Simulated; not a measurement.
Start from `O=C=[N][Sn]([F])([F])[F]` and change one atom or group to get `N#[C][Sn]([F])([F])[F]`.

PBE0-D4/def2-TZVP geometries, multiplicity 1. Each molecule was computed in one conformer, which needn't be the lowest.

Elements past krypton have def2 core potentials.

```
                                      property  `O=C=[N][Sn]([F])([F])[F]`
            LUMO energy (PBE0/def2-TZVPP) / eV                       -3.18
           LUMO energy (B3LYP/def2-TZVPP) / eV                       -3.55
           HOMO–LUMO gap (PBE/def2-TZVPP) / eV                        4.19
            HOMO energy (PBE0/def2-TZVPP) / eV                       -9.86
size of the dipole moment (PBE/def2-TZVPP) / D                        0.75
       HOMO–LUMO gap (ωB97M-V/def2-TZVPP) / eV                       11.12
```

(1) What does the change do to each property? (Estimate.)

## Answers

(1) Computed: 
```csv
property,`N#[C][Sn]([F])([F])[F]`,shift
LUMO energy (PBE0/def2-TZVPP) / eV,-3.08,0.10
LUMO energy (B3LYP/def2-TZVPP) / eV,-3.48,0.07
HOMO–LUMO gap (PBE/def2-TZVPP) / eV,5.52,1.33
HOMO energy (PBE0/def2-TZVPP) / eV,-11.32,-1.46
size of the dipole moment (PBE/def2-TZVPP) / D,0.42,-0.33
HOMO–LUMO gap (ωB97M-V/def2-TZVPP) / eV,12.78,1.66
```

With PBE0 the HOMO falls by 1.46 eV and the LUMO rises by 0.10 eV, so the gap widens by about 1.56 eV. PBE moves the HOMO by -1.25 eV and ωB97M-V by -1.56 eV. Dipoles are sizes alone; their direction can turn.

B3LYP here is the variant with VWN-RPA as its local correlation; programs differ in this.

Wall times of runs on species here (6 to 7 atoms): PBE0-D4/def2-TZVPP single point (2 runs), 2.5 to 2.8 s each; B97M-V/def2-TZVPP single point (2 runs), 6 to 7.5 s each; wB97M-V/def2-TZVPP single point (2 runs), 9.5 to 10 s each; PBE0-D4/def2-TZVP relaxation (2 runs), 18 to 32 s each; PBE0-D4/def2-TZVP vibrational analysis (2 runs), 94 s to 2.2 min each. They ran on 4 threads of Arm Neoverse V1 or Arm Neoverse V2. The hosts were shared, so the times are rough. The program was a development build.
